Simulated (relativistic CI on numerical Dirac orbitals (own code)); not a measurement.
## Pa⁸⁺: sensitivity of the levels to the model

Base calculation: Dirac-Coulomb-Breit CI, orbitals from a KLI potential per configuration, a model potential for QED, unscaled Slater integrals.

CI space (outside the closed core [Xe] 4f14 5d10): 6s2.6p3, 6s2.6p2.5f, 6s.6p4, 6s2.6p2.6d, 6p5, 6s2.6p.5f.6d, 6s.6p3.6d, 6s2.6p2.6f, 6s2.6p2.7s, 6s.6p3.5f, 6s2.6p.5f.7s, 6s.6p2.5f2, 6s2.6p2.6g, 6s2.6p.5f2, 6s2.5f3, 6s2.5f2.6d, 6s.6p.5f2.6d, 6s2.5f2.6f, 6s2.5f2.7s. Double excitations out of closed p, d and f shells are left out; levels of such configurations are missing from the list, as are those of other unlisted configurations, and high levels can miss mixing partners.

Variants: (1) P86 correlation estimate. Shifts of the energy above 6s2.6p3 2P°_3/2, in cm⁻¹, for the lowest level and the first level of each name with at least 55 % of one term (blank where a level changes its place among those of its configuration and J or its character, or is not in the variant):

```json
{"Level": "6s2.6p3 2P°_3/2", "Base": "0", "Δ(1)": "0"}
{"Level": "6s2.6p3 2D°_5/2", "Base": "84450", "Δ(1)": "-413"}
{"Level": "6s2.6p3 2P°_1/2", "Base": "104698", "Δ(1)": "-41"}
{"Level": "6s2.6p2.5f 4G°_9/2", "Base": "181002", "Δ(1)": "-1869"}
{"Level": "6s2.6p2.5f 2D°_3/2", "Base": "205536", "Δ(1)": ""}
{"Level": "6s2.6p.5f2 4I°_9/2", "Base": "268642", "Δ(1)": "-3799"}
{"Level": "6s2.6p.5f2 4G°_5/2", "Base": "279920", "Δ(1)": "-3669"}
{"Level": "6s2.6p2.6d 4D_1/2", "Base": "300476", "Δ(1)": "+1934"}
{"Level": "6s2.6p.5f2 4D°_1/2", "Base": "301358", "Δ(1)": "-3813"}
{"Level": "6s2.6p.5f2 2K°_13/2", "Base": "303352", "Δ(1)": "-3941"}
```

At this charge configurations can still be misplaced by up to about 7 % of their energy. Levels and lines within the n = 5 or 6 shells can be off by up to 10 % or somewhat more, and those that change n by about 2 %, since core polarisation is missing. Levels that differ in their count of f electrons can be misplaced by several ten thousand cm⁻¹, since the correlation energy of f electrons is missing or only estimated; rates across such gaps can be off by orders of magnitude.

Ionisation energy from the two ground configurations alone: base 111.753 eV; P86 correlation estimate 113.125 eV. The NIST ASD value (theoretical) is 111 eV.

LS names give the leading component of a level, which can be under half, so a name can repeat, a term be missing and a line seem to break the LS rules.

Of two timed runs behind this, the shorter took 3.7 s of wall time and the longer 3.8 s, on one thread of Intel Xeon Platinum 8375C (Ice Lake). The hosts were shared with other jobs.
